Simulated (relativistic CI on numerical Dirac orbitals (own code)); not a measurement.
**Forbidden transitions in At LX**

Computed by Dirac-Coulomb-Breit CI, KLI orbitals optimised for each configuration, model QED (radiative potential, 1s self-energy scaled to tabulated hydrogen-like ionisation energies), unscaled Slater integrals (own radial code, finite nucleus).

Configurations in the expansion (outside the closed core [Ne]): 3s2 3p6 3d8, 3s2 3p5 3d9, 3s2 3p4 3d10, 3s 3p6 3d9, 3p6 3d10, 3s 3p5 3d10, 3s2 3p6 3d7 4s, 3s2 3p6 3d7 4p, 3s2 3p4 3d9 4s, 3s2 3p6 3d7 4d, 3s2 3p4 3d9 4p, 3s2 3p5 3d8 4s, 3s2 3p6 3d7 4f, 3s2 3p4 3d9 4d, 3s2 3p5 3d8 4p, 3s 3p5 3d9 4s. Levels of other configurations are missing.

```csv
λ vac (Å),Lower,Upper,Type,A (s⁻¹),E lower (eV),E upper (eV)
4.9660,3s2 3p6 3d8 3F_4 [1],3s2 3p6 3d7 4s 3P_2 [54],E2,1.69e+10,0.00,2496.66
4.9690,3s2 3p6 3d8 3F_4 [1],3s2 3p6 3d7 4s 3H_6 [51],E2,1.71e+10,0.00,2495.15
4.9836,3s2 3p6 3d8 3F_4 [1],3s2 3p6 3d7 4s 3F_4 [46],E2,6.49e+09,0.00,2487.82
4.9892,3s2 3p6 3d8 3F_4 [1],3s2 3p6 3d7 4s 5F_5 [43],E2,1.29e+10,0.00,2485.04
4.9989,3s2 3p6 3d8 3F_4 [1],3s2 3p6 3d7 4s 3F_3 [42],E2,6.46e+09,0.00,2480.23
5.0045,3s2 3p6 3d8 3F_4 [1],3s2 3p6 3d7 4s 5F_4 [41],E2,6.40e+09,0.00,2477.44
5.2185,3s2 3p6 3d8 3F_4 [1],3s2 3p6 3d7 4s 1D_2 [37],E2,1.09e+10,0.00,2375.86
5.2242,3s2 3p6 3d8 3F_4 [1],3s2 3p6 3d7 4s 3D_3 [36],E2,1.59e+10,0.00,2373.26
5.2427,3s2 3p6 3d8 1D_2 [2],3s2 3p6 3d7 4s 1D_2 [37],E2,1.62e+10,10.95,2375.86
5.2433,3s2 3p6 3d8 3F_4 [1],3s2 3p6 3d7 4s 3P_2 [34],E2,1.28e+10,0.00,2364.63
5.2487,3s2 3p6 3d8 3F_3 [4],3s2 3p6 3d7 4s 5P_2 [48],E2,1.31e+10,128.77,2490.95
5.2557,3s2 3p6 3d8 3F_3 [4],3s2 3p6 3d7 4s 3F_4 [46],E2,1.82e+10,128.77,2487.82
5.2618,3s2 3p6 3d8 3P_2 [5],3s2 3p6 3d7 4s 3P_2 [54],E2,2.13e+10,140.37,2496.66
5.2639,3s2 3p6 3d8 1D_2 [2],3s2 3p6 3d7 4s 1P_1 [35],E2,3.69e+10,10.95,2366.31
5.2722,3s2 3p6 3d8 3F_4 [1],3s2 3p6 3d7 4s 3F_4 [33],E2,3.60e+10,0.00,2351.65
5.2726,3s2 3p6 3d8 3F_3 [4],3s2 3p6 3d7 4s 3F_3 [42],E2,2.21e+10,128.77,2480.23
5.2816,3s2 3p6 3d8 3P_2 [5],3s2 3p6 3d7 4s 3F_4 [46],E2,1.02e+10,140.37,2487.82
5.2820,3s2 3p6 3d8 3F_4 [1],3s2 3p6 3d7 4s 5F_5 [32],E2,9.37e+09,0.00,2347.30
5.2969,3s2 3p6 3d8 1D_2 [2],3s2 3p6 3d7 4s 3F_4 [33],E2,1.27e+10,10.95,2351.65
5.2978,3s2 3p6 3d8 1S_0 [3],3s2 3p6 3d7 4s 1D_2 [37],E2,1.42e+10,35.57,2375.86
```

Terms are leading LS components. Brackets give the number of a level in order of energy, since labels repeat. The list gives strong lines, with weight on those to low levels, among the lowest 200 of 1397 levels, so that lines to higher ones, which can be the strongest, are missing. Levels whose partners in the same complex of configurations lie outside the list can be far off, and so can their lines. Rates are taken at the computed energies, electric ones in the length gauge.

At this charge energies of transitions that change n are usually good to better than 1 %, and those within a shell (Δn = 0) to a few per cent.

LS names give the leading component of a level, which can be under half, so a name can repeat, a term be missing and a line seem to break the LS rules.

The run behind this needed 1.6 s of wall time on one thread (processor not recorded).
